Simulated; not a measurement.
Program: an electronic-structure code.

The input (input.yaml):

```yaml
accuracy: low
crystal:
  lattice:
    - [7.573114, 0.0, 0.0]
    - [2.524371, 4.372339, 0.0]
    - [0.0, 0.0, 18.676426]
  atoms:
    - { symbol: H, position: [0.1111111, 0.1666667, 0.0535434] }
    - { symbol: H, position: [0.4444444, 0.1666667, 0.0535434] }
    - { symbol: H, position: [0.7777778, 0.1666667, 0.0535434] }
    - { symbol: H, position: [0.1111111, 0.6666667, 0.0535434] }
    - { symbol: H, position: [0.4444444, 0.6666667, 0.0535434] }
    - { symbol: H, position: [0.7777778, 0.6666667, 0.0535434] }
    - { symbol: C, position: [0.1111111, 0.1666667, 0.1124412] }
    - { symbol: C, position: [0.4444444, 0.1666667, 0.1124412] }
    - { symbol: C, position: [0.7777778, 0.1666667, 0.1124412] }
    - { symbol: C, position: [0.1111111, 0.6666667, 0.1124412] }
    - { symbol: C, position: [0.4444444, 0.6666667, 0.1124412] }
    - { symbol: C, position: [0.7777778, 0.6666667, 0.1124412] }
    - { symbol: C, position: [-0.1111111, 0.3333333, 0.1400314] }
    - { symbol: C, position: [0.2222222, 0.3333333, 0.1400314] }
    - { symbol: C, position: [0.5555556, 0.3333333, 0.1400314] }
    - { symbol: C, position: [-0.1111111, 0.8333333, 0.1400314] }
    - { symbol: C, position: [0.2222222, 0.8333333, 0.1400314] }
    - { symbol: C, position: [0.5555556, 0.8333333, 0.1400314] }
    - { symbol: C, position: [-0.1111111, 0.3333333, 0.2228018] }
    - { symbol: C, position: [0.2222222, 0.3333333, 0.2228018] }
    - { symbol: C, position: [0.5555556, 0.3333333, 0.2228018] }
    - { symbol: C, position: [-0.1111111, 0.8333333, 0.2228018] }
    - { symbol: C, position: [0.2222222, 0.8333333, 0.2228018] }
    - { symbol: C, position: [0.5555556, 0.8333333, 0.2228018] }
    - { symbol: C, position: [0.0, 0.0, 0.2503919] }
    - { symbol: C, position: [0.3333333, 0.0, 0.2503919] }
    - { symbol: C, position: [0.6666667, 0.0, 0.2503919] }
    - { symbol: C, position: [0.0, 0.5, 0.2503919] }
    - { symbol: C, position: [0.3333333, 0.5, 0.2503919] }
    - { symbol: C, position: [0.6666667, 0.5, 0.2503919] }
    - { symbol: "N", position: [0.0750005, 0.8073181, 0.420702] }
    - { symbol: H, position: [0.0711312, 0.7910615, 0.4758517] }
basis:
  ecutwfc: 420.0
kpoints:
  mp_grid: { grid: [2, 2, 1] }
hamiltonian:
  xc: pbesol
  pseudopotentials: { kind: paw, paw: { folder: soft_1 } }
scf:
  occupations: { method: fermi_dirac, width: 0.02 }
  lower_state_search: "off"
  max_iter: 50
md:
  timestep: 0.75
  n_steps: 25
  ensemble: nve
  initial_velocities: zero
  seed: 814929
  initial_site_velocities:
    - { site: 30, velocity: [0.015017, 0.0, -0.041259] }
    - { site: 31, velocity: [0.015017, 0.0, -0.041259] }
  constraints:
    - { sites: [0, 1, 2, 3, 4, 5, 6, 7, 8, 9, 10, 11, 12, 13, 14, 15, 16, 17] }
  temperature: 30000.0
```

Launched with:

```bash
$ dft run input.yaml --threads 1 --pin off --max-ram 3072MiB --backend cpu --events-out ev --progress --plain --runs-dir out
```

Problem. Does this input run?

Solution. The program refused the input.

```
Error: invalid value for `md.temperature`: is set but nothing consumes it — an nve run with initial_velocities: zero has no temperature; set ensemble: nvt_langevin / nvt_nose_hoover / npt_langevin, or initial_velocities: maxwell_boltzmann, or drop the field
```

Timing: the PBEsol dynamics run behind this (32 atoms in its input) lasted 0.03 s of wall time on one thread of Arm Neoverse V1. The host was shared, and the program was a development build.
